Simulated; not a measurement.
C₅H₄BN₃O₂, SMILES N#Cc1nccc(B(O)O)n1. Atoms are numbered in the order given.

```xyz
15

N     -1.5642    -3.5561     0.0000
C     -0.8552    -2.6417     0.0000
C      0.0265    -1.4925     0.0000
N      1.3340    -1.7433     0.0000
C      2.1293    -0.6805     0.0000
C      1.6282     0.6203     0.0000
C      0.2404     0.7839     0.0000
B     -0.5660     2.1682     0.0000
O     -1.9062     2.0780     0.0000
O      0.0269     3.3853     0.0000
N     -0.5558    -0.2986     0.0000
H      3.2077    -0.8741     0.0000
H      2.3111     1.4733     0.0000
H     -2.1541     1.1393     0.0000
H      0.9861     3.3637     0.0000
```

The structure is a stationary point at PBE0-D3(BJ)/def2-SVP. One conformer was computed; it need not be the lowest.

The numbers are results of PBE0-D3(BJ)/def2-SVP run with an electronic-structure code, not measurements.

Each state was relaxed at this level (stationary points, no frequency check), unrestricted for open shells, gas phase, no zero-point terms. λ is the four-point inner reorganisation energy.

cation: E(neutral) = -531.60072, E(cation at the neutral's geometry) = -531.22434, E(relaxed cation) = -531.24745, E(neutral at the cation's geometry) = -531.57270 hartree. anion: E(neutral) = -531.60072, E(anion at the neutral's geometry) = -531.62857, E(relaxed anion) = -531.63734, E(neutral at the anion's geometry) = -531.59160 hartree. triplet: E(neutral) = -531.60072, E(triplet at the neutral's geometry) = -531.46631, E(relaxed triplet) = -531.48606, E(neutral at the triplet's geometry) = -531.57188 hartree.

Task: Work out the vertical and adiabatic energies and the reorganisation energies.

Result: 
| quantity | at the neutral's geometry (eV) | adiabatic (eV) | at the other state's geometry (eV) | relaxation of that state (meV) | relaxation of the neutral (meV) | λ (meV) |
|---|---|---|---|---|---|---|
| ionisation energy | 10.24 | 9.61 | 8.85 | 629 | 762 | 1391 |
| electron affinity | 0.76 | 1.00 | 1.24 | 239 | 248 | 487 |
| T1 energy | 3.66 | 3.12 | 2.34 | 537 | 785 | 1322 |
